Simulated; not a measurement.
`C=C[CH2][InH2]` + `O[SiH3]` → `[SiH3][O][InH2]` + `C=CC` at 600 K and 1 bar (ligand exchange at the In–C bond).

Calculated with an electronic-structure code (gas phase, PBE0-D4/def2-TZVP geometries, no zero-point term in ΔE). CBS: MP2 limit from def2 TZ/QZ plus the TZ coupled-cluster correction, frozen cores. def2 core potentials past Kr. For In outer-core shells are correlated without core-valence functions, which leaves a few kJ/mol of doubt a bond. Each species was taken in one conformer, which may not be the lowest.

```tsv
species	CCSD(T)/CBS energy (Eh)	H − E (kJ/mol)	S (J/(mol·K))
`C=C[CH2][InH2]`	-308.13010	273.1	426.0
`O[SiH3]`	-366.69042	135.7	307.9
`[SiH3][O][InH2]`	-557.10255	160.7	422.8
`C=CC`	-117.74610	248.6	323.1
```

H − E and S are ideal-gas, rigid-rotor, harmonic terms from PBE0-D4/def2-TZVP, for one conformer and one mirror image of each species. 1 Eh = 2625.50 kJ/mol, R = 8.31446 J/(mol·K).

Q: By hand: ΔE, ΔH, ΔS and ΔG.

A: ΔE = (-557.10255) + (-117.74610) − (-308.13010) − (-366.69042) = -0.02813 Eh = -73.9 kJ/mol. Δ(H − E) = 160.7 + 248.6 − 273.1 − 135.7 = 0.5, so ΔH = -73.4 kJ/mol. ΔS = 422.8 + 323.1 − 426.0 − 307.9 = 12.0 J/(mol·K). ΔG = -73.4 − 600 × (12.0)/1000 = -80.6 kJ/mol.

Q: By hand: the equilibrium constant, and the temperature at which ΔG would vanish if ΔH and ΔS stayed fixed.

A: log₁₀ K = −ΔG/(RT ln 10) = 7.0. ΔH and −TΔS have one sign here, so there is no such temperature.

The number of gas molecules stays the same, so ΔS is small and ΔH decides. A doubt of 5 kJ/mol in ΔE shifts log₁₀ K by 0.4 here. Other conformers and mirror images would add mixing entropy, several J/(mol·K) or more a flexible species. Modes under 60 cm⁻¹, often nearly free rotors, make the harmonic entropy too high. These are equilibria of isolated gas molecules and say nothing of rates. Largest T1 diagnostic: 0.015 (customary marks: 0.02 for closed shells, 0.045 for open ones).

ΔS is within the doubt of such terms, so its sign, and with it that verdict, could turn.

Wall times of runs on species here (6 to 11 atoms): PBE0-D4/def2-TZVP relaxation (4 runs), 6 s to 1.8 min each; PBE0-D4/def2-TZVP vibrational analysis (4 runs), 22 s to 2.4 min each. They ran on 2 to 4 threads of Arm Neoverse V1 (where recorded). Some hosts were shared, so the times are rough. The program was a development build.
